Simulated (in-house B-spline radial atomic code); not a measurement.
Successive ionisation energies of radon; each step leads to the configuration of the next row (after the last: [Ar] 3d10 4s2 4p6). NIST's values go from ground level to ground level; the uncertainty of those that are theory runs from under 0.1 % in few-electron ions to several per cent in heavy many-electron ones. Computed with a B-spline radial code for spherical atoms: non-relativistic Hartree-Fock, average of the configuration, point nuclei.

This level leaves out relativity, spin-orbit splitting included, which matters for heavy ions.

```csv
ion,configuration,ionisation energy (eV),tabulated value (eV),tabulated kind,computed minus tabulated (eV),highest orbital,largest mean radius (bohr)
Rn30+,[Kr] 4d10 4f10,1145.1,1110,tabulated theory,35.1,4f,0.38779
Rn31+,[Kr] 4d10 4f9,1204.8,1180,tabulated theory,24.8,4f,0.38597
Rn32+,[Kr] 4d10 4f8,?,?,tabulated theory,?,?,?
Rn33+,[Kr] 4d10 4f7,1327.6,1310,tabulated theory,17.6,4f,0.38228
Rn34+,[Kr] 4d10 4f6,1390.6,1390,tabulated theory,0.6,4f,0.38043
Rn35+,[Kr] 4d10 4f5,1454.6,1460,tabulated theory,-5.4,4f,0.37856
Rn36+,[Kr] 4d10 4f4,?,?,tabulated theory,?,?,?
Rn37+,[Kr] 4d10 4f3,1585.7,1590,tabulated theory,-4.3,4f,0.37483
Rn38+,[Kr] 4d10 4f2,1652.8,1660,tabulated theory,-7.2,4f,0.37296
Rn39+,[Kr] 4d10 4f1,1721.0,1720,tabulated theory,1.0,4f,0.37109
Rn40+,[Kr] 4d10,2045.3,2033,tabulated theory,12.3,4d,0.36922
Rn41+,[Kr] 4d9,2108.9,2094,tabulated theory,14.9,4d,0.36765
Rn42+,[Kr] 4d8,2173.1,2158,tabulated theory,15.1,4d,0.36609
Rn43+,[Kr] 4d7,?,?,tabulated theory,?,?,?
Rn44+,[Kr] 4d6,2303.3,2293,tabulated theory,10.3,4d,0.363
Rn45+,[Kr] 4d5,2369.3,2357,tabulated theory,12.3,4d,0.36147
Rn46+,[Kr] 4d4,2435.9,2467,tabulated theory,-31.1,4d,0.35995
Rn47+,[Kr] 4d3,2503.2,2535,tabulated theory,-31.8,4d,0.35844
Rn48+,[Kr] 4d2,2571.0,2606,tabulated theory,-35.0,4d,0.35694
Rn49+,[Kr] 4d1,2639.4,2674,tabulated theory,-34.6,4d,0.35545
```

Fill in the row of Rn32+.

ionisation energy (eV): 1265.7; tabulated value (eV): 1250; computed minus tabulated (eV): 15.7; highest orbital: 4f; largest mean radius (bohr): 0.38413.

Fill in the row of Rn36+.

ionisation energy (eV): 1519.7; tabulated value (eV): 1520; computed minus tabulated (eV): -0.3; highest orbital: 4f; largest mean radius (bohr): 0.3767.

Fill in the row of Rn43+.

ionisation energy (eV): 2237.9; tabulated value (eV): 2227; computed minus tabulated (eV): 10.9; highest orbital: 4d; largest mean radius (bohr): 0.36454.

Cost: 21 timed runs behind this needed 0.04 to 0.29 s of wall time each (median 0.06 s), on one thread (processor not recorded).
